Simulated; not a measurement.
Program: an electronic-structure code. Geometries: PBE0-D4/def2-TZVP. ΔE: electronic, gas phase. CCSD(T)/CBS is the MP2 limit (def2-TZVPP, def2-QZVPP) plus CCSD(T) − MP2 in def2-TZVPP, frozen cores. This one scheme is used for every species. Functionals use def2-TZVPP. B3LYP here is the variant with VWN-RPA as its local correlation; programs differ in this. HSE06 is defined as in plane-wave codes. Each species was taken in one conformer, which may not be the lowest.

`B[SiH2]CN` + H₂ → `NC[SiH3]` + BH₃  (hydrogenolysis of the Si–B bond)

```json
{"level": "LDA (SPW92)", "ΔE (kcal/mol)": "-5.5", "difference from CCSD(T)/CBS": "3.7"}
{"level": "PBE-D4", "ΔE (kcal/mol)": "-5.8", "difference from CCSD(T)/CBS": "3.4"}
{"level": "BLYP-D4", "ΔE (kcal/mol)": "-8.1", "difference from CCSD(T)/CBS": "1.1"}
{"level": "r2SCAN-D4", "ΔE (kcal/mol)": "-7.5", "difference from CCSD(T)/CBS": "1.7"}
{"level": "B97M-V", "ΔE (kcal/mol)": "-8.1", "difference from CCSD(T)/CBS": "1.1"}
{"level": "PBE0-D4", "ΔE (kcal/mol)": "-7.7", "difference from CCSD(T)/CBS": "1.5"}
{"level": "B3LYP-D4", "ΔE (kcal/mol)": "-9.5", "difference from CCSD(T)/CBS": "-0.3"}
{"level": "r2SCANh-D4", "ΔE (kcal/mol)": "-8.1", "difference from CCSD(T)/CBS": "1.1"}
{"level": "r2SCAN0-D4", "ΔE (kcal/mol)": "-8.8", "difference from CCSD(T)/CBS": "0.4"}
{"level": "HSE06-D4", "ΔE (kcal/mol)": "-7.7", "difference from CCSD(T)/CBS": "1.5"}
{"level": "BHLYP-D4", "ΔE (kcal/mol)": "-11.4", "difference from CCSD(T)/CBS": "-2.2"}
{"level": "CAM-B3LYP-D4", "ΔE (kcal/mol)": "-10.6", "difference from CCSD(T)/CBS": "-1.4"}
{"level": "ωB97M-V", "ΔE (kcal/mol)": "-9.9", "difference from CCSD(T)/CBS": "-0.7"}
{"level": "B2PLYP", "ΔE (kcal/mol)": "-10.8", "difference from CCSD(T)/CBS": "-1.6"}
{"level": "PBE-QIDH", "ΔE (kcal/mol)": "-9.6", "difference from CCSD(T)/CBS": "-0.4"}
{"level": "PBE", "ΔE (kcal/mol)": "-6.7", "difference from CCSD(T)/CBS": "2.5"}
{"level": "revPBE", "ΔE (kcal/mol)": "-7.2", "difference from CCSD(T)/CBS": "2.0"}
{"level": "BLYP", "ΔE (kcal/mol)": "-9.8", "difference from CCSD(T)/CBS": "-0.6"}
{"level": "r2SCAN", "ΔE (kcal/mol)": "-7.8", "difference from CCSD(T)/CBS": "1.4"}
{"level": "PBE0", "ΔE (kcal/mol)": "-8.5", "difference from CCSD(T)/CBS": "0.7"}
{"level": "B3LYP", "ΔE (kcal/mol)": "-10.9", "difference from CCSD(T)/CBS": "-1.7"}
{"level": "r2SCANh", "ΔE (kcal/mol)": "-8.3", "difference from CCSD(T)/CBS": "0.9"}
{"level": "r2SCAN0", "ΔE (kcal/mol)": "-9.1", "difference from CCSD(T)/CBS": "0.1"}
{"level": "HSE06", "ΔE (kcal/mol)": "-8.4", "difference from CCSD(T)/CBS": "0.8"}
{"level": "CAM-B3LYP", "ΔE (kcal/mol)": "-11.5", "difference from CCSD(T)/CBS": "-2.3"}
{"level": "RPA@PBE/def2-TZVPP", "ΔE (kcal/mol)": "-10.8", "difference from CCSD(T)/CBS": "-1.6"}
{"level": "HF/def2-SVP", "ΔE (kcal/mol)": "-16.9", "difference from CCSD(T)/CBS": "-7.7"}
{"level": "MP2/def2-SVP", "ΔE (kcal/mol)": "-11.7", "difference from CCSD(T)/CBS": "-2.5"}
{"level": "CCSD/def2-SVP", "ΔE (kcal/mol)": "-12.2", "difference from CCSD(T)/CBS": "-3.0"}
{"level": "CCSD(T)/def2-SVP", "ΔE (kcal/mol)": "-11.4", "difference from CCSD(T)/CBS": "-2.2"}
{"level": "HF/def2-TZVPP", "ΔE (kcal/mol)": "-16.1", "difference from CCSD(T)/CBS": "-6.9"}
{"level": "MP2/def2-TZVPP", "ΔE (kcal/mol)": "-10.2", "difference from CCSD(T)/CBS": "-1.0"}
{"level": "CCSD/def2-TZVPP", "ΔE (kcal/mol)": "-10.8", "difference from CCSD(T)/CBS": "-1.6"}
{"level": "CCSD(T)/def2-TZVPP", "ΔE (kcal/mol)": "-9.7", "difference from CCSD(T)/CBS": "-0.5"}
{"level": "HF/def2-QZVPP", "ΔE (kcal/mol)": "-16.2", "difference from CCSD(T)/CBS": "-7.0"}
{"level": "MP2/def2-QZVPP", "ΔE (kcal/mol)": "-9.9", "difference from CCSD(T)/CBS": "-0.7"}
{"level": "SCS-MP2/def2-QZVPP", "ΔE (kcal/mol)": "-11.2", "difference from CCSD(T)/CBS": "-2.0"}
{"level": "HF/CBS(def2)", "ΔE (kcal/mol)": "-16.2", "difference from CCSD(T)/CBS": "-7.0"}
{"level": "MP2/CBS(def2)", "ΔE (kcal/mol)": "-9.7", "difference from CCSD(T)/CBS": "-0.5"}
{"level": "CCSD/CBS(def2)", "ΔE (kcal/mol)": "-10.2", "difference from CCSD(T)/CBS": "-1.0"}
{"level": "CCSD(T)/CBS", "ΔE (kcal/mol)": "-9.2", "difference from CCSD(T)/CBS": "0"}
```

Task: What do rigid-rotor, harmonic-oscillator terms from PBE0-D4/def2-TZVP frequencies (298.15 K, 1 bar) make of the CCSD(T)/CBS value? (Best estimate.)

Result: The calculation gave: ΔZPE = +2.8 kcal/mol, ΔH = -7.4 kcal/mol, ΔS = 9 J/(mol·K), ΔG = -8.0 kcal/mol.

Largest T1 diagnostic among the species: 0.011.

The D4 term adds +1.4 kcal/mol with B3LYP and +0.8 kcal/mol with PBE0; it sums over pairs of atoms, weighted by their polarisabilities, and B3LYP, whose exchange is more repulsive, gets the larger term. From PBE to PBE0 (25 % exact exchange), in def2-TZVPP and without D4, ΔE moves by −1.8 kcal/mol. Leaving LDA and LC-ωPBE aside and taking each functional with its dispersion term where it has one, the values, not all of them listed here, spread over 5.9 kcal/mol, from BHLYP-D4 to revPBE-D4. LDA lies +1.2 kcal/mol from PBE without D4.

CCSD(T)/CBS has its own doubt, a few kJ/mol and more with outer-core shells, so smaller differences from it don't rank the levels.

Wall times of runs on species here (2 to 12 atoms): HSE06-D4/def2-TZVPP single point, 0.45 s; PBE0-D4/def2-TZVPP single point (4 runs), 0.05 to 4.1 s each; B3LYP-D4/def2-TZVPP single point (4 runs), 0.1 to 7 s each; CCSD(T)/def2-QZVPP single point (2 runs), 0.15 to 4.6 s each; wB97M-V/def2-TZVPP single point (4 runs), 0.15 to 18 s each; PBE0-D4/def2-TZVP vibrational analysis (4 runs), 0.15 s to 3.7 min each. They ran on 2 threads of Arm Neoverse V1 or Arm Neoverse V2 (where recorded). Some hosts were shared, and the program was a development build.
